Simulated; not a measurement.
The same ligand exchange along the group C, Si, Ge.

Gas-phase electronic energies from the program, PBE0-D4/def2-TZVP geometries. CCSD(T)/CBS adds triple-zeta CCSD(T) − MP2 to the extrapolated MP2 energy (def2 sets, frozen cores). This one scheme is used for every species. Functionals use def2-TZVPP. For Br, Ge outer-core shells are correlated without core-valence functions, which leaves a few kJ/mol of doubt a bond. Scalar relativity is left out up to krypton. Each species was taken in one conformer, which may not be the lowest. Close contacts that the SMILES don't draw, and that count in the energies: O···B 1.68 Å in `BCO`; Br···B 2.32 Å in `BCBr`.

```tsv
reaction	CCSD(T)/CBS(def2) (kcal/mol)
`BCO` + HBr → `BCBr` + H₂O	-15.4
`B[SiH2]O` + HBr → `B[SiH2]Br` + H₂O	-4.0
`[BH2][GeH2][OH]` + HBr → `[BH2][GeH2][Br]` + H₂O	?
```

Q: Fill in the missing values. (An estimate is asked.)

A: The calculation gave: `[BH2][GeH2][OH]` + HBr → `[BH2][GeH2][Br]` + H₂O: -15.8 kcal/mol.

Largest T1 diagnostic: 0.012, for `[BH2][GeH2][OH]`.

Wall-clock times of runs on species here: PBE0-D4/def2-TZVP vibrational analysis (8 runs), 0.8 s to 2.1 min each. They ran on 2 threads of various AMD EPYC and Arm Neoverse processors (where recorded). Some shared hosts; development build.
